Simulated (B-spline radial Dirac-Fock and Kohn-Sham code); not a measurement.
## Core and valence levels of Cf⁴⁸⁺

System: the Cf⁴⁸⁺ ion, [Kr] 4d10 4f4; nuclear rms radius 5.8435 fm (A = 251).

Model: Dirac-Fock (average of configuration) total-energy differences with a finite nucleus, the Breit interaction including its frequency dependence, and self-energy and vacuum-polarisation corrections. Program: a radial finite-basis atomic code. The model has no electron correlation. Energies are counted from the vacuum level.

All terms are in eV, carry their sign (relaxation lowers the binding energy) and add up to the binding energy; ⟨r⟩ is the mean radius of the orbital in the initial state.

```
  subshell  −ε (Koopmans)  relaxation    Breit      QED  binding energy  ⟨r⟩ (bohr)
    K (1s)       138180.2      -81.54  -600.53  -321.75        137176.3       0.012
   L1 (2s)        28422.3      -37.80   -78.43   -55.61         28250.5       0.051
L2 (2p1/2)        27519.7      -43.98  -129.22    -6.24         27340.3       0.041
L3 (2p3/2)        22247.0      -36.72   -66.04    -7.72         22136.6       0.052
   M1 (3s)         9000.1      -13.25   -16.95   -13.23          8956.6       0.133
M2 (3p1/2)         8591.6      -14.67   -27.69    -1.93          8547.3       0.124
M3 (3p3/2)         7329.1      -11.83   -13.67    -2.21          7301.4       0.143
M4 (3d3/2)         6702.6      -14.76   -12.27     0.81          6676.4       0.123
M5 (3d5/2)         6457.7      -13.78    -8.41     0.22          6435.7       0.129
   N1 (4s)         3821.7       -2.53    -5.12    -4.02          3810.0       0.277
N2 (4p1/2)         3632.7       -2.73    -8.13    -0.56          3621.3       0.273
N3 (4p3/2)         3247.1       -2.06    -3.86    -0.68          3240.5       0.303
N4 (4d3/2)         2951.4       -2.37    -3.29     0.22          2946.0       0.292
N5 (4d5/2)         2878.0       -2.13    -2.16     0.05          2873.7       0.301
 N6,7 (4f)         2524.0       -2.67    -0.67     0.19          2520.8       0.278
```

For the deepest level, K (1s), the Breit terms make up -0.438 % of the binding energy, QED -0.235 % and orbital relaxation -0.059 %.

Spin-orbit splittings: 2p 5203.7 eV, 3p 1246.0 eV, 3d 240.7 eV, 4p 380.8 eV, 4d 72.21 eV.

Going to the tabulated ground configuration of the next ion removes an electron from N6,7 (4f), computed at 2520.8 eV. NIST lists 2490 ± 120 eV as the ionisation energy of this species (theoretical), -30.84 eV from the computed value, within the stated uncertainty.
